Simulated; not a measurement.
Reaction (homolysis of the C–Si bond): `C[Si](Cl)(Cl)Cl` → `[CH3]`• + `Cl[Si](Cl)Cl`•

Gas-phase electronic energies from the program, PBE0-D4/def2-TZVP geometries. CCSD(T)/CBS is the MP2 limit (def2-TZVPP, def2-QZVPP) plus CCSD(T) − MP2 in def2-TZVPP, frozen cores. This one scheme is used for every species. DFT in def2-TZVPP. No spin–orbit coupling; open shells (•) take unrestricted orbitals.

`C[Si](Cl)(Cl)Cl`:

```xyz
8

C     0.311    0.741    0.676
Si   -0.234   -0.558   -0.509
Cl   -0.706    0.268   -2.313
Cl    1.243   -1.931   -0.802
Cl   -1.881   -1.530    0.198
H     1.193    1.254    0.287
H    -0.487    1.470    0.824
H     0.560    0.287    1.638
```

`[CH3]`•:

Cartesian coordinates in Å:
```
C 0.000 0.000 0.000
H -0.421 -0.500 0.860
H -0.149 1.061 -0.134
H 0.571 -0.561 -0.726
```

`Cl[Si](Cl)Cl`•:

Cartesian coordinates in Å:
```
Cl -0.189 -0.576 -1.835
Si -0.491 -0.073 0.121
Cl 0.686 -1.242 1.313
Cl -0.006 1.891 0.401
```

CCSD(T)/CBS gives +4.29 eV.

(1) Another level gave +3.89 eV. Which?
A. BLYP-D4/def2-TZVPP
B. B97M-V/def2-TZVPP
C. PBE/def2-TZVPP
D. revPBE/def2-TZVPP

Largest T1 diagnostic among the species: 0.012.

Results:

(1) A. BLYP-D4 3.89, B97M-V 4.19, revPBE 3.71, PBE 3.95 eV.

At CCSD(T), def2-SVP lies −0.19 eV from the extrapolated value and def2-TZVPP −0.10 eV: correlation converges slowly with the basis, and small sets miss more of it in the bonded molecule than in its fragments. From PBE to PBE0 (25 % exact exchange), in def2-TZVPP and without D4, ΔE moves by +0.07 eV. In def2-TZVPP, CCSD(T) changes the Hartree–Fock value by +1.09 eV (the triples alone add +0.08 eV) and MP2 changes it by +1.25 eV; breaking electron pairs costs correlation energy, which Hartree–Fock lacks.

CCSD(T)/CBS has its own doubt, a few kJ/mol and more with outer-core shells, so smaller differences from it don't rank the levels.

Wall times of runs on species here (4 to 8 atoms): BLYP-D4/def2-TZVPP single point (3 runs), 0.4 to 2.5 s each; PBE0-D4/def2-TZVPP single point (3 runs), 0.35 to 3.9 s each; B97M-V/def2-TZVPP single point (3 runs), 1.1 to 8 s each; MP2/def2-QZVPP single point (2 runs), 9.5 to 13 s each; PBE0-D4/def2-TZVP relaxation (3 runs), 1.4 to 17 s each; CCSD(T)/def2-TZVPP single point (3 runs), 1.1 to 81 s each. They ran on 2 to 4 threads (processor not recorded). The program was a development build.
